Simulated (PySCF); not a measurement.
C2H7FSi2, SMILES F[SiH2]/C=C\[SiH3]. Atoms are numbered in the order given.

```xyz
12

F      1.4044    -0.9244     0.0000
Si    -0.0354    -1.7035     0.0000
C     -1.3791    -0.4150     0.0000
C     -1.2088     0.9222     0.0000
Si     0.4047     1.9177     0.0000
H     -0.0978    -2.5587    -1.2161
H     -0.0978    -2.5587     1.2161
H     -2.4105    -0.8022     0.0000
H     -2.1213     1.5372     0.0000
H      1.2161     1.6514    -1.2195
H      0.0120     3.3576     0.0000
H      1.2161     1.6514     1.2195
```

Coordinates come from a B3LYP-D3(BJ)/def2-SVP optimisation. The structure was generated by enumeration; whether it is a known compound was not checked. Other conformers were not sampled.

The numbers are results of ωB97X/def2-TZVP (PySCF), not measurements.

ESP charges are fitted to the potential on shells at 1.4 to 2.0 van der Waals radii. Atomic charges (e):

```json
[
 {"atom": "F1", "IAO": "-0.54", "ESP fit": "-0.27", "Löwdin": "-0.01", "Mulliken": "-0.34", "meta-Löwdin": "-0.51"},
 {"atom": "Si2", "IAO": "1.13", "ESP fit": "0.59", "Löwdin": "0.25", "Mulliken": "0.56", "meta-Löwdin": "0.96"},
 {"atom": "C3", "IAO": "-0.45", "ESP fit": "-0.37", "Löwdin": "-0.31", "Mulliken": "-0.28", "meta-Löwdin": "-0.36"},
 {"atom": "C4", "IAO": "-0.39", "ESP fit": "-0.12", "Löwdin": "-0.30", "Mulliken": "-0.28", "meta-Löwdin": "___"},
 {"atom": "Si5", "IAO": "0.65", "ESP fit": "0.19", "Löwdin": "0.28", "Mulliken": "0.27", "meta-Löwdin": "___"},
 {"atom": "H6", "IAO": "-0.16", "ESP fit": "-0.09", "Löwdin": "-0.04", "Mulliken": "-0.04", "meta-Löwdin": "-0.12"},
 {"atom": "H7", "IAO": "-0.16", "ESP fit": "-0.09", "Löwdin": "-0.04", "Mulliken": "-0.04", "meta-Löwdin": "-0.12"},
 {"atom": "H8", "IAO": "0.15", "ESP fit": "0.16", "Löwdin": "0.14", "Mulliken": "0.13", "meta-Löwdin": "___"},
 {"atom": "H9", "IAO": "0.15", "ESP fit": "0.13", "Löwdin": "0.14", "Mulliken": "0.14", "meta-Löwdin": "___"},
 {"atom": "H10", "IAO": "-0.12", "ESP fit": "-0.03", "Löwdin": "-0.03", "Mulliken": "-0.03", "meta-Löwdin": "-0.09"},
 {"atom": "H11", "IAO": "-0.14", "ESP fit": "-0.07", "Löwdin": "-0.04", "Mulliken": "-0.05", "meta-Löwdin": "-0.11"},
 {"atom": "H12", "IAO": "-0.12", "ESP fit": "-0.03", "Löwdin": "-0.03", "Mulliken": "-0.03", "meta-Löwdin": "-0.09"}
]
```

Problem. Fill in the missing entries. (An estimate is asked for; the answer gives what the named calculation found.)

Solution. 
- C4, meta-Löwdin: -0.31
- Si5, meta-Löwdin: 0.51
- H8, meta-Löwdin: 0.12
- H9, meta-Löwdin: 0.12

Computed Mayer and Wiberg (Löwdin basis) orders of the bonds:
```json
[
 {"bond": "F1–Si2", "Mayer": "1.03", "Wiberg": "1.64"},
 {"bond": "Si2–C3", "Mayer": "0.96", "Wiberg": "1.14"},
 {"bond": "C3–C4", "Mayer": "1.92", "Wiberg": "2.13"},
 {"bond": "C4–Si5", "Mayer": "0.92", "Wiberg": "1.13"},
 {"bond": "Si2–H6", "Mayer": "0.96", "Wiberg": "0.94"},
 {"bond": "Si2–H7", "Mayer": "0.96", "Wiberg": "0.94"},
 {"bond": "C3–H8", "Mayer": "0.93", "Wiberg": "0.83"},
 {"bond": "C4–H9", "Mayer": "0.94", "Wiberg": "0.84"},
 {"bond": "Si5–H10", "Mayer": "0.96", "Wiberg": "0.95"},
 {"bond": "Si5–H11", "Mayer": "0.96", "Wiberg": "0.95"},
 {"bond": "Si5–H12", "Mayer": "0.96", "Wiberg": "0.95"}
]
```
